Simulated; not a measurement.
Computed order of ionisation of darmstadtium. At each step one electron was removed from each of the four highest sub-shells of the ion before, moves of one valence electron (up to charge 6) and the configuration listed by NIST were tried, and the lowest configuration was kept. All-electron calculation, Dirac Kohn-Sham, BLYP, spin-unpolarised, spherical densities, finite nucleus; Fermi nuclear charge, rms radius of each element as measured or else 0.836 A^(1/3) + 0.57 fm. Program: a radial shooting solver on a logarithmic mesh with Libxc functionals. Sub-shells are occupied by j as written (lower j first in brackets).

species                  lowest configuration found      NIST configuration  margin to the next tried (eV)  IE (eV)  NIST IE (eV)    kind
Ds14+                  [Hg] 5f14 6p(1/2: 2, 3/2: 0)  differs (not computed)                         26.365   299.14           322  theory
Ds15+    [Hg] 5f(5/2: 6, 7/2: 7) 6p(1/2: 2, 3/2: 0)  differs (not computed)                          5.940   327.89           352  theory
Ds16+    [Hg] 5f(5/2: 6, 7/2: 6) 6p(1/2: 2, 3/2: 0)  differs (not computed)                          6.123   357.31           380  theory
Ds17+    [Hg] 5f(5/2: 6, 7/2: 5) 6p(1/2: 2, 3/2: 0)  differs (not computed)                          6.307   387.39           422  theory
Ds18+    [Hg] 5f(5/2: 6, 7/2: 4) 6p(1/2: 2, 3/2: 0)  differs (not computed)                          6.494   418.11           442  theory
Ds19+    [Hg] 5f(5/2: 6, 7/2: 3) 6p(1/2: 2, 3/2: 0)  differs (not computed)                          2.272   447.27           483  theory
Ds20+    [Hg] 5f(5/2: 6, 7/2: 3) 6p(1/2: 1, 3/2: 0)                       -                          2.171   471.92             -
Ds21+                       [Hg] 5f(5/2: 6, 7/2: 3)                       -                          4.850   504.45             -
Ds22+                       [Hg] 5f(5/2: 6, 7/2: 2)                       -                          7.077   537.25             -
Ds23+                       [Hg] 5f(5/2: 6, 7/2: 1)                       -                          7.274   570.63             -
Ds24+                       [Hg] 5f(5/2: 6, 7/2: 0)                       -                          7.473   612.24             -
Ds25+                       [Hg] 5f(5/2: 5, 7/2: 0)                       -                         14.113   647.15             -
Ds26+                       [Hg] 5f(5/2: 4, 7/2: 0)                       -                          9.157   682.60             -
Ds27+                       [Hg] 5f(5/2: 3, 7/2: 0)                       -                          4.047   717.38             -

Reference values: NIST Atomic Spectra Database (exp. = measured, semi-emp. = semi-empirical, theory = theoretical value adopted there). Spin polarisation and multiplet splitting are left out, so open shells lie too high by an amount that depends on their filling.

Beside tabulated values, note that spin-unpolarised runs miss the spin-polarisation part of the exchange energy of open shells.

Run times: 15 timed runs behind this took 0.4 to 0.52 s of wall time each (median 0.49 s), on one thread (processor not recorded).
